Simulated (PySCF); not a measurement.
A species of formula C5H12N2Si has this rotational fingerprint, computed with PySCF, PBE0-D3(BJ)/def2-SVP geometry optimisation, gas phase:

* Rotational constants: A = 3491, B = 1261, C = 1013 MHz
* Dipole components: |μa| = 0.53 D, |μb| = 0.70 D, |μc| = 0.33 D
* Inertial defect: -46.63 u·Å²
* κ: -0.80

Task: Which structure is it? (One computed conformer of each.)
A. `[CH3:1]/[N:2]=[CH:3]/[C@@H:4]1[CH2:5][NH:6][SiH2:7][CH2:8]1` with N2–C3–C4–C5 -123°, C3–C4–C5–N6 -80°, C4–C5–N6–Si7 -28°, C5–N6–Si7–C8 6°, N6–Si7–C8–C4 17°
B. `[CH2:1]=[N:2][C@@H:3]1[CH2:4][CH2:5][N:6]([SiH3:7])[CH2:8]1` with C1–N2–C3–C4 -125°, N2–C3–C4–C5 -110°, C3–C4–C5–N6 -30°, C4–C5–N6–Si7 -158°, C5–N6–C8–C3 -37°
C. `[CH2:1]1[CH2:2][N:3]([CH:4]2[CH2:5][CH2:6]2)[SiH2:7][NH:8]1` with C2–N3–C4–C5 144°, N8–C1–C2–N3 36°, C1–C2–N3–C4 167°, N3–C4–C5–C6 -110°, C2–N3–Si7–N8 6°

Result: C. It is C1CN(C2CC2)[SiH2]N1, an asymmetric top, point group C1. The candidates at the same level (rigid rotor, commonest isotopes):

| SMILES | A (MHz) | B (MHz) | C (MHz) | μa (D) | μb (D) | μc (D) | Δ (u·Å²) | point group | rotor |
| --- | --- | --- | --- | --- | --- | --- | --- | --- | --- |
| C=N[C@@H]1CCN([SiH3])C1 | 4466 | 888.0 | 787.7 | 1.21 | 0.05 | 1.10 | -40.69 | C1 | near-prolate asymmetric top |
| C1CN(C2CC2)[SiH2]N1 | 3491 | 1261 | 1013 | 0.53 | 0.70 | 0.33 | -46.63 | C1 | asymmetric top |
| C/N=C/[C@@H]1CN[SiH2]C1 | 3439 | 933.5 | 888.1 | 0.60 | 0.60 | 0.85 | -119.25 | C1 | near-prolate asymmetric top |

`C/N=C/[C@@H]1CN[SiH2]C1` has B 26 % too low; `C=N[C@@H]1CCN([SiH3])C1` has B 30 % too low. No structure here is proved a minimum.

Run times: 3 timed runs behind this (PBE0-D3(BJ)/def2-SVP geometry optimisation; inputs of 20 atoms) took 1.9 to 7 min of wall time each, on one thread of various AMD EPYC, Arm Neoverse and Intel Xeon processors. The hosts were shared, so the times are rough.
